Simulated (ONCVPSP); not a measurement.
## Transferability test, ONCV potential for Cm

Cm (Z = 96), optimised norm-conserving Vanderbilt (ONCV), made with ONCVPSP 4.0.1 (PBE, scalar-relativistic). Core [Xe] 4f14, reference 5d10 5f7 6s2 6p6 6d1 7s2. Waves: 6s+7s: rc 2.30 bohr, ncon 3, nbas 8, qcut 4.6 1/bohr, 2 projectors; 6p: rc 2.10 bohr, ncon 5, nbas 8, qcut 5.4 1/bohr, 2 projectors, debl 1.5 Ha; 5d+6d: rc 1.35 bohr, ncon 4, nbas 9, qcut 14.2 1/bohr, 2 projectors; 5f: rc 1.45 bohr, ncon 3, nbas 7, qcut 12.8 1/bohr, 2 projectors, debl 1.6 Ha. Local part: polynomial inside 0.90 bohr (lpopt 5, dvloc0 2 Ha). Core correction: Teter function, fcfact 4, rcfact 1.15.

Energies are relative to the spin-unpolarised reference configuration 5d10 5f7 6s2 6p6 6d1 7s2; without spin polarisation the order of configurations can differ from experiment. Not all tests gave a result: 1 of 4 tests not solved or not reliable.

| valence configuration | charge | ΔE all-electron (eV) | error AE − PS (meV) |
| --- | --- | --- | --- |
| 5d10 5f7 6s2 6p6 6d1 7s1 | +1 | 7.142 | -4.4 |
| 5d10 5f7 6s2 6p6 6d1 7s0 | +2 | 19.974 | -13 |
| 5d10 5f6 6s2 6p6 6d1 7s2 | +1 | 12.560 | +92 |

Note: ghosts flagged at negative energy: s at -387.0 eV, p at -190.7 eV; GHOST(+) flagged for s at 77.1 eV. A true bound ghost makes a file unfit for plane-wave use.

Timing: the ONCVPSP run behind this took 7.4 s on one thread (processor not recorded).
